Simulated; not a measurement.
Results of a calculation; reference values are marked as such.
Species: the lawrencium ion Lr+. Configuration: [Rn] 5f14 7s2. Level of theory: Dirac Kohn-Sham, LDA (Slater exchange, Perdew-Wang correlation), spin-unpolarised, spherical densities, point nucleus; speed of light set to 171.295 atomic units (1.25 times the physical value, a model run) (a radial shooting solver on a logarithmic mesh with Libxc functionals).

Radial electron density D(r) = 4 pi r^2 rho(r):

r (bohr)   D(r) (e/bohr)
0.0006727          12.91
0.0007894          16.27
0.000919           20.19
0.001078           25.22
0.001266           31.32
0.001485           38.65
0.001743           47.31
0.002045           57.38
0.0024             68.84
0.002794           80.90
0.003279           94.52
0.003848           108.6
0.004515           122.3
0.005299           134.8
0.006218           144.8
0.007297           151.3
0.008495           153.6
0.009969           151.9
0.0117             147.0
0.01373            141.3
0.01611            138.1
0.01891            140.7
0.02219            151.2
0.02583            167.3
0.03031            186.1
0.03557            199.4
0.04174            200.7
0.04898            189.8
0.05748            174.8
0.06746            168.4
0.07853            176.8
0.09216            194.1
0.1081             201.2
0.1269             185.0
0.1489             154.8
0.1748             136.2
0.2051             141.8
0.2388             153.6
0.2802             145.1
0.3288             110.6
0.3859             73.84
0.4528             57.19
0.5314             57.37
0.6236             57.22
0.726              49.34
0.8519             37.12
0.9997             26.72
1.173              19.35
1.377              13.60
1.616              8.727
1.896              5.008
2.207              2.796
2.59               1.618
3.04               1.084
3.567             0.7579
4.186             0.4710
4.912             0.2354
5.765            0.08944
6.711            0.02663
7.875           0.005260
9.242          0.0006978

D(r) has 5 maxima, at r = 0.00863, 0.0392, 0.106, 0.247, 0.576 bohr, and minima at 0.0165, 0.0664, 0.182, 0.483 bohr, inside which lie 2.02, 10.94, 30.81, 62.66 electrons.

The run behind this took 0.22 s (wall time) on one thread (processor not recorded).
